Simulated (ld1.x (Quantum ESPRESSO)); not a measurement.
Building the PAW potential for Tm (BLYP, scalar-relativistic).

ld1.x (Quantum ESPRESSO) 7.5 was run on this input:

```
&input
   title='Tm', zed=69., rel=1, dft='BLYP', iswitch=3,
   config='[Xe] 4f12 5d1 6s2 6p0',
   nld=3, rlderiv=3.05, eminld=-6.0, emaxld=5.0, deld=0.02
 /
 &inputp
   pseudotype=3, lpaw=.true., tm=.true., lloc=-2, rcloc=2.20,
   nlcc=.true., new_core_ps=.true.,
   which_augfun='BG', rmatch_augfun=1.20,
   file_pseudopw='Tm.UPF', file_wfcaegen='ae.wfc', file_wfcncgen='nc.wfc', file_beta='beta', file_chi='chi', file_wfcusgen='us.wfc'
 /
6
5S  1  0   2.00   0.00  1.55  1.80  0.0
6S  2  0   2.00   0.00  1.55  1.80  0.0
5P  2  1   6.00   0.00  2.15  2.60  0.0
6P  3  1   0.00   0.00  2.15  2.60  0.0
5D  3  2   1.00   0.00  2.10  2.80  0.0
5D  3  2   0.00   1.85  2.10  2.80  0.0
 &test
   configts(1)='5s2 5p6 5d1 6s2 6p0'
 /
```

Command:

```bash
ld1.x < Tm.in > Tm.out
```

Resulting log (shortened: banner, matrices, multipoles, cross overlaps and the repeated all-electron block are left out):

```
Program LD1 v.7.5
     --------------------------- All-electron run ----------------------------

     Tm
     scalar relativistic calculation

     atomic number is 69.00
     dft =BLYP   lsd =0 sic =0 latt =0  beta=0.20 tr2=1.0E-14
     Exchange-correlation= BLYP
                           (   1   3   1   3   0   0   0)
     mesh =1269 r(mesh) = 101.07810 a.u. xmin = -7.00 dx = 0.01250
     1 Ry =  13.60569312 eV, c = 137.03599908

     n l     nl                  e(Ry)          e(Ha)          e(eV)
     1 0     1S 1( 2.00)     -4358.8390     -2179.4195    -59305.0260
     2 0     2S 1( 2.00)      -735.8407      -367.9204    -10011.6230
     2 1     2P 1( 6.00)      -649.7285      -324.8643     -8840.0070
     3 0     3S 1( 2.00)      -165.8139       -82.9069     -2256.0125
     3 1     3P 1( 6.00)      -139.7460       -69.8730     -1901.3413
     4 0     4S 1( 2.00)       -33.0870       -16.5435      -450.1712
     4 1     4P 1( 6.00)       -24.5130       -12.2565      -333.5168
     3 2     3D 1(10.00)      -107.5719       -53.7860     -1463.5908
     5 0     5S 1( 2.00)        -4.2212        -2.1106       -57.4325
     5 1     5P 1( 6.00)        -2.2165        -1.1082       -30.1564
     4 2     4D 1(10.00)       -13.1320        -6.5660      -178.6705
     4 3     4F 1(12.00)        -0.6844        -0.3422        -9.3113
     5 2     5D 1( 1.00)        -0.1353        -0.0676        -1.8404
     6 0     6S 1( 2.00)        -0.3205        -0.1602        -4.3604
     6 1     6P 1( 0.00)        -0.0886        -0.0443        -1.2049

     final scf error:  9.1E-15 reached in  28 iterations

     Etot =  -27136.348860 Ry,  -13568.174430 Ha, -369208.835064 eV

     Ekin =   29501.067523 Ry,   14750.533761 Ha,  401382.471518 eV
     Encl =  -66667.649030 Ry,  -33333.824515 Ha, -907059.573938 eV
     Eh   =   10601.462384 Ry,    5300.731192 Ha,  144240.243856 eV
     Exc  =    -571.229737 Ry,    -285.614868 Ha,   -7771.976500 eV

     normalization and overlap integrals

     s(1S/1S) =  1.000000  <r> =   0.0200  <r2> =    0.0005  r(max) =   0.0126
     s(2S/2S) =  1.000000  <r> =   0.0849  <r2> =    0.0085  r(max) =   0.0718
     s(2P/2P) =  1.000000  <r> =   0.0754  <r2> =    0.0069  r(max) =   0.0588
     s(3S/3S) =  1.000000  <r> =   0.2210  <r2> =    0.0558  r(max) =   0.2026
     s(3P/3P) =  1.000000  <r> =   0.2203  <r2> =    0.0563  r(max) =   0.2001
     s(4S/4S) =  1.000000  <r> =   0.4974  <r2> =    0.2793  r(max) =   0.4623
     s(4P/4P) =  1.000000  <r> =   0.5278  <r2> =    0.3169  r(max) =   0.4860
     s(3D/3D) =  1.000000  <r> =   0.1999  <r2> =    0.0469  r(max) =   0.1638
     s(5S/5S) =  1.000000  <r> =   1.2133  <r2> =    1.6584  r(max) =   1.0815
     s(5P/5P) =  1.000000  <r> =   1.4397  <r2> =    2.3629  r(max) =   1.2410
     s(4D/4D) =  1.000000  <r> =   0.5700  <r2> =    0.3771  r(max) =   0.4983
     s(4F/4F) =  1.000000  <r> =   0.7587  <r2> =    0.7662  r(max) =   0.4921
     s(5D/5D) =  1.000000  <r> =   2.8943  <r2> =   10.7073  r(max) =   1.8746
     s(6S/6S) =  1.000000  <r> =   3.7309  <r2> =   15.9176  r(max) =   3.1296
     s(6P/6P) =  1.000000  <r> =   5.6162  <r2> =   36.9631  r(max) =   4.4411

     ------------------------ End of All-electron run ------------------------

     --------------------- Generating PAW atomic setup --------------------

      Generating local potential from pseudized AE potential:
      Matching radius rcloc =   2.2000
      Enforcing V''(0)=0 (lloc=-2)

      Local pseudo, rcloc= 2.205 Estimated cut-off energy=     6.63 Ry

      Computing core charge for nlcc:

       r > 0.95 : true rho core
      Core charge pseudized with two Bessel functions
      Integrated core pseudo-charge :  26.05
      Wfc-us  5S rcutus= 1.806  Estimated cut-off energy=    16.55 Ry
      Wfc-us  6S rcutus= 1.806  Estimated cut-off energy=    32.52 Ry
      Wfc-us  5P rcutus= 2.627  Estimated cut-off energy=    12.64 Ry
      Wfc-us  6P rcutus= 2.627  Estimated cut-off energy=    23.75 Ry
      Wfc-us  5D rcutus= 2.832  Estimated cut-off energy=    14.22 Ry
      Wfc-us  5D rcutus= 2.832  Estimated cut-off energy=    26.97 Ry

     Required augmentation: BG   radius:    1.200000
     Message from routine us2paw:
     WARNING: using Bloechl style augmentation functions is not a good idea, as analytical overlap are not implemented in pwscf: use BESSEL or GAUSS instead.
     Message from routine us2paw:
     WARNING: using Bloechl style augmentation functions is not a good idea, as analytical overlap are not implemented in pwscf: use BESSEL or GAUSS instead.
     Message from routine us2paw:
     WARNING: using Bloechl style augmentation functions is not a good idea, as analytical overlap are not implemented in pwscf: use BESSEL or GAUSS instead.
     Message from routine us2paw:
     WARNING: using Bloechl style augmentation functions is not a good idea, as analytical overlap are not implemented in pwscf: use BESSEL or GAUSS instead.
     [... 1 repeated lines left out ...]
     WARNING: using Bloechl style augmentation functions is not a good idea, as analytical overlap are not implemented in pwscf: use BESSEL or GAUSS instead.
     [... 1 repeated lines left out ...]
     WARNING: using Bloechl style augmentation functions is not a good idea, as analytical overlap are not implemented in pwscf: use BESSEL or GAUSS instead.
     [... 1 repeated lines left out ...]
     WARNING: using Bloechl style augmentation functions is not a good idea, as analytical overlap are not implemented in pwscf: use BESSEL or GAUSS instead.
     [... 1 repeated lines left out ...]
     WARNING: using Bloechl style augmentation functions is not a good idea, as analytical overlap are not implemented in pwscf: use BESSEL or GAUSS instead.
     [... 1 repeated lines left out ...]
     WARNING: using Bloechl style augmentation functions is not a good idea, as analytical overlap are not implemented in pwscf: use BESSEL or GAUSS instead.
     [... 1 repeated lines left out ...]
     WARNING: using Bloechl style augmentation functions is not a good idea, as analytical overlap are not implemented in pwscf: use BESSEL or GAUSS instead.
     [... 1 repeated lines left out ...]
     WARNING: using Bloechl style augmentation functions is not a good idea, as analytical overlap are not implemented in pwscf: use BESSEL or GAUSS instead.
     [... 1 repeated lines left out ...]
     WARNING: using Bloechl style augmentation functions is not a good idea, as analytical overlap are not implemented in pwscf: use BESSEL or GAUSS instead.
     [... 1 repeated lines left out ...]
     WARNING: using Bloechl style augmentation functions is not a good idea, as analytical overlap are not implemented in pwscf: use BESSEL or GAUSS instead.
     [... 1 repeated lines left out ...]
     WARNING: using Bloechl style augmentation functions is not a good idea, as analytical overlap are not implemented in pwscf: use BESSEL or GAUSS instead.
     [... 1 repeated lines left out ...]
     WARNING: using Bloechl style augmentation functions is not a good idea, as analytical overlap are not implemented in pwscf: use BESSEL or GAUSS instead.
     [... 1 repeated lines left out ...]
     WARNING: using Bloechl style augmentation functions is not a good idea, as analytical overlap are not implemented in pwscf: use BESSEL or GAUSS instead.
     [... 1 repeated lines left out ...]
     WARNING: using Bloechl style augmentation functions is not a good idea, as analytical overlap are not implemented in pwscf: use BESSEL or GAUSS instead.
     [... 1 repeated lines left out ...]
     WARNING: using Bloechl style augmentation functions is not a good idea, as analytical overlap are not implemented in pwscf: use BESSEL or GAUSS instead.
     [... 1 repeated lines left out ...]
     WARNING: using Bloechl style augmentation functions is not a good idea, as analytical overlap are not implemented in pwscf: use BESSEL or GAUSS instead.
     [... 1 repeated lines left out ...]
     WARNING: using Bloechl style augmentation functions is not a good idea, as analytical overlap are not implemented in pwscf: use BESSEL or GAUSS instead.
     [... 1 repeated lines left out ...]
     WARNING: using Bloechl style augmentation functions is not a good idea, as analytical overlap are not implemented in pwscf: use BESSEL or GAUSS instead.
     [... 1 repeated lines left out ...]
     WARNING: using Bloechl style augmentation functions is not a good idea, as analytical overlap are not implemented in pwscf: use BESSEL or GAUSS instead.
     [... 1 repeated lines left out ...]
     WARNING: using Bloechl style augmentation functions is not a good idea, as analytical overlap are not implemented in pwscf: use BESSEL or GAUSS instead.
     [... 1 repeated lines left out ...]
     WARNING: using Bloechl style augmentation functions is not a good idea, as analytical overlap are not implemented in pwscf: use BESSEL or GAUSS instead.
     [... 1 repeated lines left out ...]
     WARNING: using Bloechl style augmentation functions is not a good idea, as analytical overlap are not implemented in pwscf: use BESSEL or GAUSS instead.
     Gaussians generated with zeta:    21.006944

     Estimated PAW energy = -636.043893 Ryd

     ------------------- End of pseudopotential generation -------------------

     Computing logarithmic derivative in   3.03334
     Computing logarithmic derivative in   3.03334
     Computing the partial wave expansion
     R is outside the sphere for l=    0 j= 0.00
     R is outside the sphere for l=    0 j= 0.00
     R is outside the sphere for l=    1 j= 0.00
     R is outside the sphere for l=    1 j= 0.00
     R is outside the sphere for l=    2 j= 0.00
     R is outside the sphere for l=    2 j= 0.00

     ---------------------- Testing the pseudopotential ----------------------

     Tm
     scalar relativistic calculation

     atomic number is 69.00   valence charge is 11.00
     dft = SLA  LYP  B88  BLYP   lsd =0 sic =0 latt =0  beta=0.20 tr2=1.0E-14
     mesh =1269 r(mesh) = 101.07810 xmin = -7.00 dx = 0.01250

     n l     nl             e AE (Ry)        e PS (Ry)    De AE-PS (Ry)
     1 0     5S   1( 2.00)       -4.22121       -4.22127        0.00006
     2 1     5P   1( 6.00)       -2.21646       -2.21701        0.00055
     3 2     5D   1( 1.00)       -0.13527       -0.13540        0.00013
     2 0     6S   1( 2.00)       -0.32048       -0.32043       -0.00005
     3 1     6P   1( 0.00)       -0.08856       -0.08842       -0.00014

     eps = 4.5E-15  iter = 16

     Etot =  -27136.348860 Ry,  -13568.174430 Ha, -369208.835064 eV
     Etotps =  -636.043888 Ry,    -318.021944 Ha,   -8653.817952 eV

     Ekin =     166.814834 Ry,      83.407417 Ha,    2269.631439 eV
     Encl =    -292.140307 Ry,    -146.070154 Ha,   -3974.771371 eV
     Ehrt =      60.508895 Ry,      30.254447 Ha,     823.265452 eV
     Ecxc =    -571.227309 Ry,    -285.613655 Ha,   -7771.943472 eV
     (Ecc =     -80.977848 Ry,     -40.488924 Ha,   -1101.759750 eV)

     ---------------------- End of pseudopotential test ----------------------
```

Generation and configuration tests took about 2.7 s on one core of a shared server CPU.

Transferability test of the new file with ld1.x, input:

```
&input
   title='Tm', zed=69., rel=1, dft='BLYP', iswitch=2,
   config='[Xe] 4f12 5d1 6s2 6p0'
 /
 &test
   file_pseudo='Tm.UPF', nconf=8,
   configts(1)='5s2 5p6 5d1 6s2 6p0',
   configts(2)='5s2 5p6 5d1 6s1 6p0',
   configts(3)='5s2 5p6 5d1 6s0 6p0',
   configts(4)='5s2 5p6 5d0 6s0 6p0',
   configts(5)='5s2 5p6 5d0 6s2 6p0',
   configts(6)='5s2 5p6 5d1 6s1 6p1',
   configts(7)='5s2 5p6 5d0 6s2 6p1',
   configts(8)='5s1 5p6 5d1 6s2 6p0'
 /
```

```bash
ld1.x < Tm.test.in > Tm.test.out
```

Pseudopotential blocks of its output, shortened (energy terms left out):

```
     ---------------------- Testing the pseudopotential ----------------------

     n l     nl             e AE (Ry)        e PS (Ry)    De AE-PS (Ry)
     1 0     5S   1( 2.00)       -4.22121       -4.22127        0.00006
     2 1     5P   1( 6.00)       -2.21646       -2.21701        0.00055
     3 2     5D   1( 1.00)       -0.13527       -0.13540        0.00013
     2 0     6S   1( 2.00)       -0.32048       -0.32043       -0.00005
     3 1     6P   1( 0.00)       -0.08856       -0.08842       -0.00014

     eps = 5.7E-15  iter = 27

     Etot =  -27136.348855 Ry,  -13568.174428 Ha, -369208.835004 eV
     Etotps =  -636.043887 Ry,    -318.021944 Ha,   -8653.817945 eV

     ---------------------- End of pseudopotential test ----------------------

          ---------------------- Testing the pseudopotential ----------------------

     n l     nl             e AE (Ry)        e PS (Ry)    De AE-PS (Ry)
     1 0     5S   1( 2.00)       -4.71203       -4.70691       -0.00512  !
     2 1     5P   1( 6.00)       -2.70641       -2.67834       -0.02807  !
     3 2     5D   1( 1.00)       -0.58693       -0.57839       -0.00854  !
     2 0     6S   1( 1.00)       -0.73178       -0.73378        0.00200
     3 1     6P   1( 0.00)       -0.43538       -0.44971        0.01433  !

     eps = 7.5E-15  iter = 38

     Etot =  -27135.828157 Ry,  -13567.914079 Ha, -369201.750549 eV
     Etotps =  -635.521822 Ry,    -317.760911 Ha,   -8646.714879 eV
     dEtot_ae =       0.520698 Ry
     dEtot_ps =       0.522066 Ry,   Delta E=      -0.001368 Ry

     ---------------------- End of pseudopotential test ----------------------
```

The test run then stopped with an error in new_paw_hamiltonian: “negative rho”.
